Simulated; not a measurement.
The numbers below are computed, except where a source is named.
All-electron atom: In2+ in [Kr] 4d10 5s1.

Code: a radial shooting solver on a logarithmic mesh with Libxc functionals. Model: scalar-relativistic Kohn-Sham, MS2 meta-GGA, spin-polarised, spherical densities, finite nucleus; open shells are filled with parallel spins first (spin-orbit coupling, left out, can overturn this in heavy ions); meta-GGA in the generalised Kohn-Sham scheme; Fermi nuclear charge, rms radius 4.6156 fm.

Energy parts (hartree):
total: -5880.52027
kinetic: 6129.33854
electron-nucleus: -14187.87464
Hartree: 2336.88770
exchange-correlation: -158.87186

Orbitals (lengths in bohr, moments of r in powers of bohr; <r^-3> diverges for s and p1/2):
orbital  occ.  eigenvalue (hartree)     <r^2>      <r>  <r^-3>
1s up       1             -1021.707  0.001194  0.02970       -
1s down     1             -1021.706  0.001194  0.02970       -
2s up       1             -153.7899   0.01943   0.1284       -
2s down     1             -153.7889   0.01943   0.1284       -
2p up       3             -137.9212   0.01536   0.1122    4370
2p down     3             -137.9201   0.01536   0.1122    4370
3s up       1             -29.89730    0.1381   0.3476       -
3s down     1             -29.89627    0.1381   0.3476       -
3p up       3             -24.66090    0.1395   0.3467   799.8
3p down     3             -24.65976    0.1394   0.3467   799.8
3d up       5             -16.59912    0.1251   0.3245   109.7
3d down     5             -16.59807    0.1251   0.3245   109.7
4s down     1              -5.14954    0.8160   0.8498       -
4s up       1              -5.14705    0.8156   0.8494       -
4p down     3              -3.58985    0.9689   0.9213   136.7
4p up       3              -3.58841    0.9712   0.9220   136.8
4d up       5              -1.35104     1.629    1.169   12.37
4d down     5              -1.34170     1.592    1.157   12.55
5s up       1              -0.88086     6.202    2.349       -
5s down     0              -0.82921     6.213    2.350       -

The highest occupied level is 5s up at -23.970 eV. The spin density at the nucleus is 37.42 e/bohr^3 (1s 0.20, 2s 0.21, 3s 0.11, 4s 0.71, 5s 36.19). Spin moment in Bohr magnetons: 1. The electron density at the nucleus is 1.795e+05 e/bohr^3 (large components only). The density falls to 0.001 e/bohr^3 at r = 3.56 bohr. Summed over all electrons, <r^2> = 32.26 bohr^2, which gives a Langevin (diamagnetic) susceptibility term of -25.5 x 10^-6 cm^3/mol. For comparison, the ionisation energy in NIST's Atomic Spectra Database is 28.044 eV (measured). In exact Kohn-Sham theory the highest level is minus the ionisation energy, but local and semilocal functionals leave it too shallow, through self-interaction and a potential that decays too fast; potentials with the right tail come closer.

The run behind this took 0.18 s of wall time on one thread (processor not recorded).
